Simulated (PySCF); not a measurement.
Here is a job for PySCF.
```python
from pyscf import gto, scf, cc

mol = gto.M(
    atom='''
C    -0.58152487    0.19211987    0.00229310
O     0.54730089   -0.27552580    0.00069148
H    -1.41942885   -0.51991072    0.03534883
H    -0.82073869    1.26382584   -0.02663036
H     1.35090961    0.30757208   -0.02800891
''',
    basis='sto-3g',
    charge=1,
    verbose=4,
)

mf = scf.RHF(mol)
mf.kernel()

mycc = cc.CCSD(mf)
mycc.kernel()
et = mycc.ccsd_t()
print('E(CCSD(T)) = %.10f' % (mycc.e_tot + et))
```

Question: What coupled-cluster correlation energy (without the perturbative part) does CCSD(T)/STO-3G (PySCF) give?

Answer: -0.1356 Eh

Question: Estimate the MP2 correlation energy that CCSD(T)/STO-3G returns for this input.

Answer: -0.1095 Eh

Question: What SCF-reference Mulliken (on the basis functions themselves) charges in atom order does CCSD(T)/STO-3G give?

Answer: C1 0.29, O2 -0.13, H3 0.23, H4 0.21, H5 0.40

Question: What nuclear repulsion energy does CCSD(T)/STO-3G give?

Answer: 37.3454 Eh
